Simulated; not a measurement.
Values are calculated unless marked as measured or tabulated.
The radon ion Rn+, configuration [Xe] 4f14 5d10 6s1 6p6 (not the ground configuration).

Level of theory: Dirac Kohn-Sham, LDA (Slater exchange, Perdew-Wang correlation), spin-unpolarised, spherical densities, finite nucleus; Fermi nuclear charge, rms radius 5.6915 fm (a radial shooting solver on a logarithmic mesh with Libxc functionals).

Energy parts (hartree):
total: -23598.7175
kinetic: 27945.2837
electron-nucleus: -60092.1216
Hartree: 8959.5978
exchange-correlation: -411.4774

Orbitals (lengths in bohr, moments of r in powers of bohr):
| orbital | occ. | eigenvalue (hartree) | <r> | <1/r> | small-component weight |
|---|---|---|---|---|---|
| 1s1/2 | 2 | -3612.152 | 0.01506 | 109.1 | 1.09e-01 |
| 2s1/2 | 2 | -657.5743 | 0.06257 | 27.22 | 2.53e-02 |
| 2p1/2 | 2 | -633.2457 | 0.05104 | 27.19 | 2.55e-02 |
| 2p3/2 | 4 | -532.2748 | 0.06046 | 21.08 | 2.21e-02 |
| 3s1/2 | 2 | -161.5401 | 0.1627 | 9.958 | 8.59e-03 |
| 3p1/2 | 2 | -150.3873 | 0.1533 | 9.878 | 8.55e-03 |
| 3p3/2 | 4 | -127.5554 | 0.1704 | 8.269 | 7.56e-03 |
| 3d3/2 | 4 | -109.2381 | 0.1475 | 8.174 | 7.45e-03 |
| 3d5/2 | 6 | -104.4534 | 0.1527 | 7.828 | 7.20e-03 |
| 4s1/2 | 2 | -38.77975 | 0.3568 | 4.252 | 3.03e-03 |
| 4p1/2 | 2 | -33.84879 | 0.3564 | 4.146 | 2.93e-03 |
| 4p3/2 | 4 | -28.10010 | 0.3919 | 3.588 | 2.55e-03 |
| 4d3/2 | 4 | -20.06551 | 0.3926 | 3.400 | 2.34e-03 |
| 4d5/2 | 6 | -18.99409 | 0.4036 | 3.278 | 2.25e-03 |
| 4f5/2 | 6 | -8.49400 | 0.4044 | 2.975 | 1.90e-03 |
| 4f7/2 | 8 | -8.23503 | 0.4102 | 2.929 | 1.86e-03 |
| 5s1/2 | 2 | -7.78394 | 0.7691 | 1.825 | 8.89e-04 |
| 5p1/2 | 2 | -5.98807 | 0.8104 | 1.710 | 8.00e-04 |
| 5p3/2 | 4 | -4.77570 | 0.8950 | 1.505 | 6.73e-04 |
| 5d3/2 | 4 | -2.19293 | 1.055 | 1.253 | 4.86e-04 |
| 5d5/2 | 6 | -2.02850 | 1.089 | 1.208 | 4.58e-04 |
| 6s1/2 | 1 | -1.17011 | 1.823 | 0.7171 | 1.79e-04 |
| 6p1/2 | 2 | -0.73054 | 2.120 | 0.6103 | 1.31e-04 |
| 6p3/2 | 4 | -0.57706 | 2.401 | 0.5310 | 1.01e-04 |

The highest occupied level is 6p3/2 at -15.703 eV. The electron density at the nucleus is 3.743e+06 e/bohr^3. The density falls to 0.001 e/bohr^3 at r = 4.30 bohr.

Time and hardware: the calculation behind this took 0.18 s on one thread (processor not recorded).
